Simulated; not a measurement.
Reactions of BClH4Si, SMILES `B[SiH2]Cl`.

Computed with an electronic-structure code on PBE0-D4/def2-TZVP structures; ΔE is electronic, products minus reactants. CCSD(T)/CBS is the MP2 limit (def2-TZVPP, def2-QZVPP) plus CCSD(T) − MP2 in def2-TZVPP, frozen cores. This one scheme is used for every species. Each species was taken in one conformer, which may not be the lowest.

Order these by ΔE at CCSD(T)/CBS, lowest first. (Estimate.)
A. `B[SiH2]Cl` + `[SiH3][NH][AlH][Cl]` → `B[SiH2]N[SiH3]` + `[Cl][AlH][Cl]`
B. `B[SiH2]Cl` → BH₃ + `[SiH]Cl`
C. `B[SiH2]Cl` + `C=CNCF` → `BC(=C)NCF` + `[SiH3]Cl`
D. `B[SiH2]Cl` + CH₃OH → `B[SiH2]OC` + HCl
E. `B[SiH2]Cl` + HCl → `BCl` + `[SiH3]Cl`
F. `B[SiH2]Cl` + `C=CN[SiH2]Cl` → `C=CN([SiH2]Cl)[SiH2]Cl` + BH₃
G. `B[SiH2]Cl` + H₂O → `B[SiH2]O` + HCl

E (-117.4 kJ/mol), F (-76.7 kJ/mol), C (-50.6 kJ/mol), A (-14.9 kJ/mol), D (+7.9 kJ/mol), G (+16.1 kJ/mol), B (+178.5 kJ/mol).

Largest T1 diagnostic: 0.013, for `[SiH]Cl`.

Wall times of runs on species here: PBE0-D4/def2-TZVP vibrational analysis (16 runs), 0.8 s to 3.8 min each. They ran on 2 to 4 threads of Arm Neoverse V1 or Arm Neoverse V2 (where recorded), plus one NVIDIA H100 GPU for one of the runs. Some shared hosts and GPUs; development build.
